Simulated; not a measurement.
Atom: ruthenium atom, Ru (charge 0, quintet).

Parts of the frozen-core correlation energy in def2-SVP (unnamed code hartree). Frozen orbitals: 4; correlated occupied orbitals by spin: 6 and 2; virtual: 21 and 25.

```tsv
term	value
reference (HF)	-94.09867
MP2 opposite-spin	-0.06237
MP2 same-spin	___
CCSD correlation	-0.12386
(T)	___
CCSDT minus CCSD(T)	-0.00030
CCSDT(Q) minus CCSD(T)	-0.00032
T1 diagnostic	0.011
largest doubles amplitude	___
<S^2> of the reference	6.003
```

### Question
Some entries are withheld; supply them.

### Answer

- MP2 same-spin, value: -0.05462
- (T), value: -0.00302
- largest doubles amplitude, value: 0.036
